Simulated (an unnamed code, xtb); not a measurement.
One start relaxed at several levels (xtb for GFN2-xTB, else the unnamed code in def2-TZVP; the unnamed code runs restricted): Ga2Br2, start arrangement: two intended bridges, planar ring.

```xyz
4

Ga    -0.5609    -1.1889    -1.2514
Ga     0.5609     1.1889     1.2514
Br    -0.0993     1.3835    -1.2699
Br     0.0993    -1.3835     1.2699
```
Charge 0, spin multiplicity 1.

Bonds are judged by distance (1.2 times the sum of covalent radii, 1.32 for bridging hydrogen, 1.5 where pieces are held stiffly; atoms across a flat four-ring of two O, N, S or halogen bridges, and doubly bridged s-block atoms, are not joined).

```csv
level,first stationary point,lowering from it (kcal/mol),final structure,point group,Br–Ga bonds (Å),lowest mode (cm⁻¹),"rough cost (core-s, shared machine)"
GFN2-xTB,minimum,0.0,"network as at the start; planar, 4 bonds (2 Br with 2 neighbours, 2 Ga with 2 neighbours) [Ga]1<-[Br][Ga]<-[Br]1",D2h,2.774,35,-
PBE-D3(BJ),very flat minimum (lowest mode 10 cm⁻¹; its symmetry is not resolved),0.0,"network as at the start; planar, 4 bonds (2 Br with 2 neighbours, 2 Ga with 2 neighbours) [Ga]1<-[Br][Ga]<-[Br]1",D2h,2.686,10,50
```
